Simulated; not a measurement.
A set of 12 reactions (ligand exchange), with CCSD(T)/CBS values in kJ/mol:

| reaction | ΔE |
| --- | --- |
| `BOB` + `OBF` → `BOBF` + `BO` | -5.5 |
| `F[SiH2]O[SiH2][SiH3]` + `N[SiH](O)S` → `N[SiH](O)S[SiH3]` + `F[SiH2]O[SiH3]` | -69.7 |
| `O[SiH2]C[SiH](O)F` + `CN[SiH2]O` → `CN([SiH2]O)[SiH2]O` + `C[SiH](O)F` | -45.7 |
| `CO[SiH2][CH](F)[InH2]` + `[NH2][GeH3]` → `CO[SiH2][NH][GeH3]` + `F[CH2][InH2]` | -43.7 |
| `O[SiH2]P[SiH3]` + `O[SiH2][SiH3]` → `O[SiH2]O[SiH2][SiH3]` + `[SiH3]P` | -101.1 |
| `BC/N=C/[SeH]` + `CBNC` → `BN(C)BC` + `C/N=C/[SeH]` | -102.2 |
| `C=[CH][AlH][F]` + `FCS` → `FC[S][AlH][F]` + `C=C` | -119.1 |
| `[OH][SnH2][SeH]` + CH₃OH → `C[O][SnH2][OH]` + H₂Se | 64.2 |
| `NBOC[SiH2]F` + `OCF` → `NBOCF` + `OC[SiH2]F` | 5.8 |
| `C#[C][Zr]([Cl])([Cl])[Cl]` + HBr → `[Cl][Zr]([Cl])([Cl])[Br]` + `C#C` | -135.8 |
| `C[Si]N` + `[SiH3]N[SiH3]` → `N[Si]N([SiH3])[SiH3]` + CH₄ | -109.4 |
| `O[SiH2][AsH2]` + CH₃SH → `CS[AsH2]` + `O[SiH3]` | 12.7 |

Gas-phase electronic energies from the program, PBE0-D4/def2-TZVP geometries. CCSD(T)/CBS adds triple-zeta CCSD(T) − MP2 to the extrapolated MP2 energy (def2 sets, frozen cores). This one scheme is used for every species. Double bonds are as drawn, so ΔE can hold a change between cis and trans. DFT in def2-TZVPP. B3LYP here is the variant with VWN-RPA as its local correlation; programs differ in this. Elements past krypton have def2 core potentials. For As, Br, Ge, In, Se, Sn, Zr outer-core shells are correlated without core-valence functions, which leaves a few kJ/mol of doubt a bond. Scalar relativity is left out up to krypton. Each species was taken in one conformer, which may not be the lowest. Close contacts that the SMILES don't draw, and that count in the energies: In···O 2.47 Å in `CO[SiH2][CH](F)[InH2]`; Al···F 1.96 Å in `FC[S][AlH][F]`.

Q: Give the mean, mean absolute and largest difference (level minus CCSD(T)/CBS, kJ/mol) for: PBE-D4, r2SCAN-D4, PBE0-D4, ωB97X-V, B2PLYP, PBE, r2SCAN, PBE0, B3LYP, HF/def2-TZVPP, SCS-MP2/def2-TZVPP, CCSD(T)/def2-TZVPP, SCS-MP2/def2-QZVPP, CCSD/CBS(def2). (Estimate.)

A: Computed: 
```json
{"level": "PBE-D4", "mean": "6.2", "mean absolute": "7.0", "largest": "21.5"}
{"level": "r2SCAN-D4", "mean": "1.1", "mean absolute": "2.5", "largest": "6.0"}
{"level": "PBE0-D4", "mean": "4.2", "mean absolute": "5.4", "largest": "14.0"}
{"level": "ωB97X-V", "mean": "0.7", "mean absolute": "3.0", "largest": "-6.7"}
{"level": "B2PLYP", "mean": "-0.5", "mean absolute": "3.6", "largest": "-12.0"}
{"level": "PBE", "mean": "7.2", "mean absolute": "8.6", "largest": "20.4"}
{"level": "r2SCAN", "mean": "1.3", "mean absolute": "2.7", "largest": "6.1"}
{"level": "PBE0", "mean": "5.1", "mean absolute": "7.0", "largest": "13.3"}
{"level": "B3LYP", "mean": "1.8", "mean absolute": "6.3", "largest": "-14.4"}
{"level": "HF/def2-TZVPP", "mean": "-4.2", "mean absolute": "9.0", "largest": "-31.6"}
{"level": "SCS-MP2/def2-TZVPP", "mean": "-2.9", "mean absolute": "4.8", "largest": "-12.1"}
{"level": "CCSD(T)/def2-TZVPP", "mean": "-0.4", "mean absolute": "2.6", "largest": "8.0"}
{"level": "SCS-MP2/def2-QZVPP", "mean": "-3.0", "mean absolute": "3.7", "largest": "-9.1"}
{"level": "CCSD/CBS(def2)", "mean": "-0.1", "mean absolute": "1.6", "largest": "-4.7"}
```

The largest T1 diagnostic in the set is 0.016, for `C#[C][Zr]([Cl])([Cl])[Cl]` (customary mark 0.02).

CCSD(T)/CBS is a level of theory with its own doubt, and the functionals carry their triple-zeta basis error, so these figures describe this set and don't rank the functionals.

Wall times of runs on species here (2 to 15 atoms): PBE-D4/def2-TZVPP single point (48 runs), 0.3 to 14 s each on 2 to 4 threads, plus one NVIDIA H100 GPU for 5 of the runs; r2SCAN-D4/def2-TZVPP single point (48 runs), 0.6 to 17 s each on 2 to 4 threads, plus one NVIDIA H100 GPU for 5 of the runs; wB97X-V/def2-TZVPP single point (48 runs), 0.75 to 14 s each on 2 to 4 threads, plus one NVIDIA H100 GPU for 5 of the runs; MP2/def2-QZVPP single point (36 runs), 4.2 to 40 s each on 2 to 4 threads, plus one NVIDIA H100 GPU for 6 of the runs; CCSD(T)/def2-TZVPP single point (48 runs), 0.55 s to 5.7 min each on 2 to 4 threads, plus one NVIDIA H100 GPU for 8 of the runs; PBE0-D4/def2-TZVP vibrational analysis (36 runs), 1.7 s to 4.2 min each on 2 to 4 threads, plus one NVIDIA H100 GPU for one of the runs. They ran on various AMD EPYC, Arm Neoverse and Intel Xeon processors (where recorded). Some hosts and some GPUs were shared, and the program was a development build.
